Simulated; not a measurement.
# Abstraction of Cl: C2H7ClSi2 + Sn(CH3)Cl2 → C2H7Si2 + Sn(CH3)Cl3

Gas-phase species: C2H7ClSi2 `C=C[SiH]([SiH3])Cl`, singlet; Sn(CH3)Cl2, doublet; C2H7Si2 `C=C[SiH][SiH3]`, doublet; Sn(CH3)Cl3 (methyltin trichloride), singlet. A radical takes Cl: the energy is the difference in strength between the Si–Cl bond broken and the Sn–Cl bond made.

Shapes, held fixed at every level: PBE0-D4/def2-TZVP. Flexible molecules stand in one conformer, not always the lowest. Programs: an electronic-structure code. The zero-point and thermal change to 298 K, harmonic and unscaled (PBE0-D4/def2-TZVP), is -2.0 kJ/mol.

Question: Estimate ΔH(298 K) of this reaction.

Answer: B2PLYP/def2-TZVPP gives ΔH(298 K) = +77.7 kJ/mol; the levels span +52.3 to +79.5. The median of the levels is +73.4. No measured value is set beside it here. Spin contamination: C2H7Si2 (⟨S²⟩ up to 0.91). Open shells run unrestricted. For atoms past krypton def2 sets carry core potentials with scalar relativity. Outer-core shells of Sn are correlated, in sets that cover them unevenly.

```json
{"level": "HF/def2-SVP", "kind": "Hartree–Fock", "ΔH(298 K) (kJ/mol)": "+52.3"}
{"level": "HF/def2-TZVPP", "kind": "Hartree–Fock", "ΔH(298 K) (kJ/mol)": "+60.5"}
{"level": "SPW92/def2-TZVPP", "kind": "LDA", "ΔH(298 K) (kJ/mol)": "+76.2"}
{"level": "PBE-D4/def2-TZVPP", "kind": "GGA", "ΔH(298 K) (kJ/mol)": "+73.0"}
{"level": "r2SCAN-D4/def2-TZVPP", "kind": "meta-GGA", "ΔH(298 K) (kJ/mol)": "+68.5"}
{"level": "BHLYP-D4/def2-TZVPP", "kind": "global hybrid", "ΔH(298 K) (kJ/mol)": "+73.8"}
{"level": "wB97M-V/def2-TZVPP", "kind": "range-separated hybrid", "ΔH(298 K) (kJ/mol)": "+79.5"}
{"level": "B2PLYP/def2-TZVPP", "kind": "double hybrid", "ΔH(298 K) (kJ/mol)": "+77.7"}
```

Cost: 36 timed runs behind this (inputs of 7 to 12 atoms) took 1.1 s to 6.8 min of wall time each (median 5.3 s), on 4 threads of various Arm Neoverse and Intel Xeon processors. Of these: PBE-D4/def2-TZVPP single point (4 runs), 2 to 3.4 s each; PBE0-D4/def2-TZVP vibrational analysis (4 runs), 82 s to 2.9 min each. The times give a sense of scale, and aren't a controlled comparison. The hosts were shared, so the times are rough. The program was a development build.
